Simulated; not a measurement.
Ideal-gas functions of ClFH$_{2}$OSiTe, SMILES `O[Si](F)(Cl)[TeH]` at 298.15 K and 1 bar, from a frequency run at PBE0-D4/def2-TZVP.

Molar mass 228.15 g/mol, point group C1 (symmetry number 1), electronic degeneracy 1, moments of inertia 190.134, 571.557, 638.743 u Å². Harmonic wavenumbers (cm⁻¹, unscaled): 87, 131, 152, 212, 230, 282, 296, 409, 536, 603, 810, 894, 985, 2166, 3921.

Use S(trans) = R[1.5 ln M + 2.5 ln T − 1.1517]; rotational temperatures θ = 24.2544 K / I; S(rot) = R[ln(√π/σ · √(T³/θAθBθC)) + 1.5]; for each mode x = 1.438777 ν̃/T, S = R[x/(eˣ − 1) − ln(1 − e⁻ˣ)] and H = RT x/(eˣ − 1); 1 cm⁻¹ = 0.0119627 kJ/mol; R = 8.31446 J/(mol·K).

Q: By hand: the entropy, in J/(mol·K).

A: Translation 176.6. Rotation: θ = 0.1276, 0.0424, 0.038 K, giving 123.6. Vibration, mode by mode: 15.59, 12.26, 11.08, 8.48, 7.86, 6.37, 6.02, 3.89, 2.40, 1.86, 0.83, 0.60, 0.42, 0.00, 0.00, in all 77.7. Electronic 0.0. Sum 377.9 J/(mol·K).

Q: By hand: H − E and G − E in kJ/mol, counted from the electronic energy.

A: Zero-point energy ½ × 11714 × 0.0119627 = 70.1; thermal vibration 12.7; translation, rotation and pV give 4 RT = 9.9. H − E = 92.7 kJ/mol, and G − E = 92.7 − 298.15 × 377.9/1000 = -20.0 kJ/mol.

Vibration gives 21 % of the entropy, 27.9 J/(mol·K) of it from the modes under 150 cm⁻¹: soft modes count most, and the harmonic formula is weakest for them. The sum counts one conformer and one mirror image; others add a mixing term.

Wall-clock times of runs on this molecule (7 atoms): PBE0-D4/def2-TZVP relaxation, 2.3 min; PBE0-D4/def2-TZVP vibrational analysis, 3.1 min. They ran on 4 threads of Intel Xeon Platinum 8175M. The hosts were shared, and the program was a development build.
